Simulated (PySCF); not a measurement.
A PySCF script (with the pyscf-properties extension) for the NMR shieldings of SMILES CO[Si@H](S)CC(C)=S, C4H10OS2Si, on a GFN2-xTB geometry:

```python
import basis_set_exchange as bse
import numpy as np
from pyscf import gto, dft
from pyscf.prop import nmr

atoms = """
C     3.185069   -0.875012   -0.150341
O     1.884235   -0.676748   -0.629837
Si    0.825321    0.455788   -0.196205
S     0.668084    0.437321    1.954074
C    -0.783172   -0.136192   -1.043093
C    -1.919745    0.582795   -0.445594
C    -2.745260   -0.153136    0.550626
S    -2.203608    2.152195   -0.789719
H     3.524401   -1.849624   -0.499381
H     3.199146   -0.850597    0.940244
H     3.849158   -0.097315   -0.530492
H     1.196537    1.810288   -0.583046
H    -0.273370    1.361051    2.052741
H    -0.681441    0.116686   -2.096275
H    -0.890691   -1.215846   -0.944009
H    -3.235172   -1.002295    0.072074
H    -3.501968    0.495693    0.984529
H    -2.106282   -0.548736    1.342046
"""
names = dict.fromkeys(["C", "O", "Si", "S", "H"], "pcSseg-1")
basis = {el: gto.basis.parse(bse.get_basis(n, elements=[el], fmt="nwchem")) for el, n in names.items()}
mol = gto.M(atom=atoms, basis=basis, charge=0, verbose=0)
mf = dft.RKS(mol, xc="PBE0")
mf.grids.level = 2
mf.grids.alignment = dft.numint.BLKSIZE   # the property module wants whole blocks of grid points
mf.conv_tol = 1e-9
mf.kernel()

calc = nmr.RKS(mf)   # GIAO
C = mf.mo_coeff
Co = C[:, mf.mo_occ > 0]
resp = mf.gen_response(singlet=True, hermi=2)
def vind(x):   # induced exchange potential for any number of trial vectors
    d = np.einsum("pi,xij,qj->xpq", C, 2 * x.reshape(-1, C.shape[1], Co.shape[1]), Co, optimize=True)
    return np.einsum("xpq,pi,qj->xij", resp(d - d.transpose(0, 2, 1)), C, Co, optimize=True).ravel()
mo1, _ = nmr.rhf.solve_mo1(calc, with_cphf=vind)
sigma = calc.kernel(mo1)
for i, s in enumerate(sigma):   # ppm
    w = np.linalg.eigvalsh((s + s.T) / 2)
    print("%2d %-2s iso %8.1f  s11 %8.1f  s22 %8.1f  s33 %8.1f" % (i, mol.atom_pure_symbol(i), w.mean(), *w))
```

Problem. Give the expected output.

Solution. 
```
 0 C  iso    132.7  s11    106.1  s22    107.3  s33    184.9
 1 O  iso    317.6  s11    270.7  s22    333.8  s33    348.4
 2 Si iso    347.7  s11    325.2  s22    330.5  s33    387.4
 3 S  iso    751.7  s11    642.5  s22    748.7  s33    863.9
 4 C  iso    130.7  s11     83.9  s22    137.9  s33    170.1
 5 C  iso    -83.9  s11   -253.2  s22   -150.8  s33    152.2
 6 C  iso    138.6  s11    116.3  s22    119.1  s33    180.5
 7 S  iso   -392.9  s11  -1404.1  s22   -343.6  s33    568.9
 8 H  iso     27.7  s11     23.3  s22     25.2  s33     34.6
 9 H  iso     27.9  s11     22.5  s22     27.4  s33     33.8
10 H  iso     27.9  s11     23.7  s22     25.2  s33     34.8
11 H  iso     26.1  s11     23.3  s22     23.6  s33     31.4
12 H  iso     31.5  s11     23.3  s22     28.7  s33     42.4
13 H  iso     28.1  s11     24.9  s22     27.3  s33     32.0
14 H  iso     28.3  s11     25.2  s22     28.9  s33     30.7
15 H  iso     28.7  s11     25.6  s22     27.4  s33     33.2
16 H  iso     28.7  s11     25.4  s22     28.2  s33     32.6
17 H  iso     28.4  s11     25.5  s22     29.0  s33     30.8
```

These numbers come from an equivalent density-fitted implementation of the same equations, which agrees with the script to about 0.01 ppm for H and up to a few tenths of a ppm for heavy atoms, so last digits may differ.

Problem. Turn these shieldings into chemical shifts. Chemical shifts δ = σref − σ; $^{13}$C (σref 186.93) and $^{29}$Si (σref 349.16) and $^{1}$H (σref 31.72) vs TMS; $^{17}$O (σref 336.08) vs H2O; $^{33}$S (σref 503.73) against CS2, all at this level.

Solution. Averaging equivalent atoms: C 5: 270.9; C 4: 56.3; C 0: 54.2; C 6: 48.3; O 1: 18.4; Si 2: 1.5; S 7: 897; S 3: -248; H 11: 5.63; H 8/9/10: 3.86; H 13: 3.63; H 14: 3.42; H 15/16/17: 3.09; H 12: 0.24 ppm. Experimental scales use liquid or dissolved standards, which lie at an offset from isolated H2O (liquid H2O: subtract about 36 ppm).

Size and cost of the density-fitted run: 207 basis functions, 53 s wall time on 1 thread of an Intel Xeon Platinum 8488C, shared host; peak memory 0.93 GiB.
